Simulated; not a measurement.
Relaxations of different proposals for one formula. GeO(OH)2. Multiplicity 1 throughout.

The numbers are results of PBE0/def2-TZVP, restricted, not measurements.

|  | start | first stationary point | final structure | point group | ΔE (kcal/mol) |
|---|---|---|---|---|---|
| A | T-shaped | minimum | same bonds, planar with angles of 103°, 128° and 129°; against B: another conformation or arrangement | Cs | 0.4 |
| B | trigonal planar | minimum | same bonds, planar with angles of 102°, 129° and 129° | C2v | 0.0 |
| C | pyramidal, angles summing to 284° | minimum | same bonds, planar with angles of 102°, 129° and 129° | C2v | 0.0 |
| D | T-shaped | minimum | same bonds, planar with angles of 103°, 128° and 129°; against B: another conformation or arrangement | Cs | 0.4 |

ΔE is the electronic energy of the final structure above the lowest one found. Bonds are judged by distance (1.2 times the sum of covalent radii, 1.32 for bridging hydrogen, 1.5 where pieces are held stiffly; atoms across a flat four-ring of two O, N, S or halogen bridges, and doubly bridged s-block atoms, are not joined). An optimiser finds the nearest stationary point, so a lower structure may exist.
